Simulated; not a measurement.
Reactions of `[SiH3]BO[SiH3]`.

Computed with an electronic-structure code on PBE0-D4/def2-TZVP structures; ΔE is electronic, products minus reactants. CBS: MP2 limit from def2 TZ/QZ plus the TZ coupled-cluster correction, frozen cores. This one scheme is used for every species. DFT in def2-TZVPP. def2 core potentials past Kr. For Se, Sn outer-core shells are correlated without core-valence functions, which leaves a few kJ/mol of doubt a bond. Scalar relativity is left out up to krypton. Each species was taken in one conformer, which may not be the lowest.

| reaction | HF/CBS(def2) (eV) | B2PLYP (eV) |
| --- | --- | --- |
| `[SiH3]BO[SiH3]` + `OC1[SiH2]S1` → `[SiH3]OC1[SiH2]S1` + `BO[SiH3]` | -1.24 | -1.08 |
| `[SiH3]BO[SiH3]` + H₂S → `[SiH3]OBS` + SiH₄ | -1.06 | -1.07 |
| `[SiH3]BO[SiH3]` + H–F → `FBO[SiH3]` + SiH₄ | -2.19 | -1.98 |
| `[SiH3]BO[SiH3]` + `CNC` → `CN(C)B[SiH3]` + `O[SiH3]` | 0.01 | -0.25 |
| `[SiH3]BO[SiH3]` → `OB[SiH3]` + `[SiH2]` | 3.31 | 3.27 |
| `[SiH3]BO[SiH3]` + `N=C=CN` → `N=C=CNB[SiH3]` + `O[SiH3]` | -0.06 | -0.26 |
| `[SiH3]BO[SiH3]` + `[NH2][Sn][OH]` → `[NH2][Sn][O][SiH3]` + `BO[SiH3]` | -1.65 | -1.40 |
| `[SiH3]BO[SiH3]` + H₂ → `BO[SiH3]` + SiH₄ | -0.76 | -0.52 |
| `[SiH3]BO[SiH3]` + `C[SeH]` → `C[Se]B[SiH3]` + `O[SiH3]` | 0.56 | 0.30 |
| `[SiH3]BO[SiH3]` + `C=NCO` → `C=NCO[SiH3]` + `BO[SiH3]` | -1.38 | -1.21 |

(1) Give the CCSD(T)/CBS values in the same order. (An estimate is asked.)

Largest T1 diagnostic: 0.017, for `[NH2][Sn][OH]`.

Results:

(1) The calculation gave: -1.07, -1.04, -1.84, -0.32, 3.29, -0.27, -1.38, -0.45, 0.21, -1.16 eV.

Wall-clock times of runs on species here (2 to 15 atoms): PBE0-D4/def2-TZVPP single point (23 runs), 0.05 to 4.8 s each; PBE0-D4/def2-TZVP vibrational analysis (19 runs), 0.15 s to 3.3 min each. They ran on 2 to 4 threads of various AMD EPYC, Arm Neoverse and Intel Xeon processors (where recorded). Some hosts were shared, and the program was a development build.
